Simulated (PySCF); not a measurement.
C₁₁H₂₀.
Atom-mapped SMILES: `[CH3:1][CH2:2][C@H:3]1[CH2:4][CH2:5][CH2:6][C:7]12[CH2:8][CH2:9][CH2:10][CH2:11]2`

Structure used (PBE0-D3(BJ)/def2-SVP), in Å, numbered top down from 1:
```
atom  x, y, z in Å
C1     3.3320    0.2484    1.4124
C2     1.8447   -0.0497    1.2910
C3     1.3006    0.1413   -0.1178
C4     1.8524   -0.8507   -1.1534
C5     0.8075   -0.9050   -2.2871
C6    -0.3504   -0.0104   -1.8226
C7    -0.2277    0.0468   -0.2909
C8    -0.8897   -1.1813    0.3573
C9    -2.3921   -0.8590    0.3668
C10   -2.4890    0.6845    0.3163
C11   -1.0396    1.1840    0.3310
H12    3.9323   -0.4204    0.7758
H13    3.6854    0.1233    2.4474
H14    3.5571    1.2830    1.1063
H15    1.6534   -1.0860    1.6193
H16    1.2871    0.5989    1.9888
H17    1.5761    1.1634   -0.4442
H18    1.9659   -1.8417   -0.6822
H19    2.8516   -0.5626   -1.5133
H20    0.4656   -1.9385   -2.4506
H21    1.2174   -0.5630   -3.2491
H22   -0.2259    1.0105   -2.2217
H23   -1.3330   -0.3681   -2.1667
H24   -0.6558   -2.1257   -0.1588
H25   -0.5255   -1.2847    1.3918
H26   -2.8876   -1.2804    1.2545
H27   -2.8952   -1.3065   -0.5041
H28   -3.0782    1.0975    1.1487
H29   -2.9927    1.0067   -0.6082
H30   -0.7037    1.3411    1.3703
H31   -0.9016    2.1392   -0.2004
```

NICS is the negative of the GIAO shielding at a point without a nucleus: at the ring centre (0) and 1 Å above and below it (1); zz is the component along the ring normal. Level: GIAO HF/pcSseg-1 (PySCF, non-relativistic, gas phase) on the PBE0-D3(BJ)/def2-SVP geometry, one conformer.

Ring bond lengths (Å): C3–C4 1.537, C4–C5 1.543, C5–C6 1.535, C6–C7 1.538, C7–C3 1.541; C7–C8 1.538, C8–C9 1.537, C9–C10 1.547, C10–C11 1.533, C11–C7 1.529.

Problem. What do the NICS probes read (ppm)?

Solution. 
```json
{"ring": "C3–C4–C5–C6–C7", "type": "5-membered carbocycle; formal bonds all single", "NICS(0)": "-5.6", "NICS(1), two faces": "-4.2 / -3.9", "NICS(1)zz, two faces": "-3.8 / -3.0", "rms pucker (Å)": "0.19", "centre to ring atoms, mean (Å)": "1.29"}
{"ring": "C7–C8–C9–C10–C11", "type": "5-membered carbocycle; formal bonds all single", "NICS(0)": "-6.3", "NICS(1), two faces": "-4.3 / -4.2", "NICS(1)zz, two faces": "-5.3 / -3.6", "rms pucker (Å)": "0.19", "centre to ring atoms, mean (Å)": "1.29"}
```

Problem. What can be read from them?

Solution. 
- C3–C4–C5–C6–C7: mean NICS(1)zz -3.4 ppm, shielded. C3, C4, C5, C6, C7 have four or more neighbours; no verdict on aromaticity is drawn. A hydrogen on C3, outside the ring, lies only 1.35 Å from a NICS(1) probe, which then mostly feels that atom.
- C7–C8–C9–C10–C11: mean NICS(1)zz -4.5 ppm, shielded. C7, C8, C9, C10, C11 have four or more neighbours, and the NICS criterion for π rings isn't applied. A hydrogen on C11, outside the ring, lies only 1.44 Å from a NICS(1) probe, which then mostly feels that atom.

Problem. Give the inner angles of the rings.

Solution. 
- C3–C4–C5–C6–C7: C3 103.9°, C4 105.9°, C5 105.5°, C6 105.2°, C7 101.1°; sum 521.8° against 540° for a flat convex ring.
- C7–C8–C9–C10–C11: C7 101.2°, C8 104.8°, C9 105.7°, C10 105.4°, C11 104.8°; sum 521.9° against 540° for a flat convex ring.

Problem. What are the shieldings of the ring atoms and their hydrogens in the same run (means over atoms taken as equivalent)?

Solution. 
| atoms | environment | σ isotropic (ppm) | principal values of the symmetric part, first atom (ppm) |
| --- | --- | --- | --- |
| C3 | sp3 CH carbon | 149.8 | 130.0, 146.0, 173.4 |
| C4 | ring CH2 carbon | 162.7 | 138.6, 166.9, 182.7 |
| C5 | ring CH2 carbon | 171.7 | 149.4, 180.2, 185.5 |
| C6 | ring CH2 carbon | 156.7 | 134.9, 153.9, 181.5 |
| C7 | sp3 carbon at a ring junction | 146.2 | 130.2, 138.8, 169.6 |
| C8 | ring CH2 carbon | 165.3 | 148.1, 167.6, 180.3 |
| C9 | ring CH2 carbon | 170.3 | 144.7, 179.8, 186.4 |
| C10 | ring CH2 carbon | 169.9 | 146.1, 179.8, 183.9 |
| C11 | ring CH2 carbon | 157.0 | 128.6, 160.9, 181.4 |
| H17 | methine hydrogen | 30.98 | 27.3, 29.9, 35.7 |
| H18 | methylene hydrogen | 30.86 | 26.5, 29.4, 36.6 |
| H19 | methylene hydrogen | 30.01 | 23.7, 29.1, 37.3 |
| H20 | methylene hydrogen | 30.34 | 25.8, 27.2, 38.0 |
| H21 | methylene hydrogen | 30.25 | 24.6, 27.2, 38.9 |

The list is cut; further classes of hydrogen are left out.

Problem. How do the values depend on the level or the medium?

Solution. 
```csv
level,"NICS(0), C3–C4–C5–C6–C7","mean NICS(1)zz, C3–C4–C5–C6–C7","NICS(0), C7–C8–C9–C10–C11","mean NICS(1)zz, C7–C8–C9–C10–C11"
"HF/pcSseg-1, gas",-5.6,-3.4,-6.3,-4.5
"PBE0/pcSseg-1, gas",-5.2,-3.3,-6.0,-4.3
```

The geometry is the same throughout.

On 2 threads, Intel Xeon 6975P-C (x86_64) (shared host), this took 18 s wall, 39 s CPU and 2.1 GiB of memory at its peak. This is the whole shielding run at HF/pcSseg-1, SCF included.
